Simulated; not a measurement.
Calculated with an electronic-structure code (gas phase, PBE0-D4/def2-TZVP geometries, no zero-point term in ΔE). CCSD(T)/CBS is the MP2 limit (def2-TZVPP, def2-QZVPP) plus CCSD(T) − MP2 in def2-TZVPP, frozen cores. Functionals use def2-TZVPP. One conformer a species, not always the lowest.

Consider the redistribution: `[AlH2][B]1CC1` + `BNCS` → `BB1CC1` + `[AlH2][NH]CS`.

| level | ΔE (kcal/mol) |
| --- | --- |
| revPBE-D4 | 5.1 |
| PBE | 5.6 |

**Question.** What does CCSD(T)/CBS give? (Best estimate.)

**Answer.** Computed: +6.5 kcal/mol. The listed levels differ from it by -1.4, -0.9 kcal/mol.

Largest T1 diagnostic among the species: 0.014.

From r2SCAN to r2SCAN0 (25 % exact exchange), in def2-TZVPP and without D4, ΔE moves by +1.4 kcal/mol. Leaving LDA and LC-ωPBE aside and taking each functional with its dispersion term where it has one, the values, not all of them listed here, spread over 4.9 kcal/mol, from B97M-V to PBE-QIDH. LDA lies +0.8 kcal/mol from PBE without D4.

CCSD(T)/CBS has its own doubt, a few kJ/mol and more with outer-core shells, so smaller differences from it don't rank the levels.

Wall times of runs on species here (10 atoms): revPBE-D4/def2-TZVPP single point (4 runs), 1.9 to 3 s each; PBE0-D4/def2-TZVP vibrational analysis (4 runs), 1.7 to 2.9 min each. They ran on 2 threads of various AMD EPYC, Arm Neoverse and Intel Xeon processors. The hosts were shared with other jobs. The program was a development build.
